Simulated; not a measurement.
The numbers below are computed, except where a source is named.
Ionisation ladder of cerium, from Ce XXIII to Ce XLIV. Each ion is in the ground configuration listed by NIST, and IE = E(next ion) - E(this ion). Level of theory: scalar-relativistic Kohn-Sham, PBE, spin-unpolarised, spherical densities, point nucleus (a radial shooting solver on a logarithmic mesh with Libxc functionals).

species         configuration  E (hartree)  IE, Delta-SCF (eV)  <r> HOMO (bohr)  IE, NIST (eV)       kind  error (eV)
Ce XXIII                 [Kr]   -8652.9495              758.17            0.608            749     theory        +9.2
Ce XXIV     [Ar] 3d10 4s2 4p5   -8625.0875              795.71            0.602            785     theory       +10.7
Ce XXV      [Ar] 3d10 4s2 4p4   -8595.8457              833.60            0.597            824     theory        +9.6
Ce XXVI     [Ar] 3d10 4s2 4p3   -8565.2115              871.79            0.592            862     theory        +9.8
Ce XXVII    [Ar] 3d10 4s2 4p2   -8533.1738              910.23            0.587            924     theory       -13.8
Ce XXVIII   [Ar] 3d10 4s2 4p1   -8499.7233              948.89            0.582            965     theory       -16.1
Ce XXIX         [Ar] 3d10 4s2   -8464.8522              1067.7            0.564           1060     theory        +7.7
Ce XXX          [Ar] 3d10 4s1   -8425.6158              1108.0            0.560         1103.5  semi-emp.        +4.5
Ce XXXI             [Ar] 3d10   -8384.8960              1916.9            0.245           1908     theory        +8.9
Ce XXXII             [Ar] 3d9   -8314.4511              2008.3            0.243           1994     theory       +14.3
Ce XXXIII            [Ar] 3d8   -8240.6477              2101.2            0.240           2087     theory       +14.2
Ce XXXIV             [Ar] 3d7   -8163.4298              2195.6            0.237           2185     theory       +10.6
Ce XXXV              [Ar] 3d6   -8082.7418              2291.5            0.235           2280     theory       +11.5
Ce XXXVI             [Ar] 3d5   -7998.5293              2388.9            0.232           2378     theory       +10.9
Ce XXXVII            [Ar] 3d4   -7910.7384              2487.7            0.230           2500     theory       -12.3
Ce XXXVIII           [Ar] 3d3   -7819.3163              2587.9            0.228           2600     theory       -12.1
Ce XXXIX             [Ar] 3d2   -7724.2114              2689.5            0.225           2706     theory       -16.5
Ce XL                [Ar] 3d1   -7625.3733              2792.4            0.223           2806     theory       -13.6
Ce XLI                   [Ar]   -7522.7532              3126.5            0.250           3087     theory       +39.5
Ce XLII          [Ne] 3s2 3p5   -7407.8551              3219.2            0.248           3176     theory       +43.2
Ce XLIII         [Ne] 3s2 3p4   -7289.5519              3312.4            0.247           3274     theory       +38.4
Ce XLIV          [Ne] 3s2 3p3   -7167.8235              3406.0            0.245           3366     theory       +40.0

Reference values: NIST Atomic Spectra Database (exp. = measured, semi-emp. = semi-empirical, theory = theoretical value adopted there). The ionisation energy per charge of the ion left behind rises most, in proportion, at Ce XXXI ([Ar] 3d10), from 36.935 to 61.836 eV. Spin polarisation and multiplet splitting are left out, so open shells lie too high by an amount that depends on their filling. Spin-orbit splitting is averaged out at the scalar-relativistic level.

Beside tabulated values, note that spin-unpolarised runs miss the spin-polarisation part of the exchange energy of open shells.

Cost: 23 timed runs behind this took 0.06 to 0.1 s of wall time each (median 0.07 s), on one thread (processor not recorded).
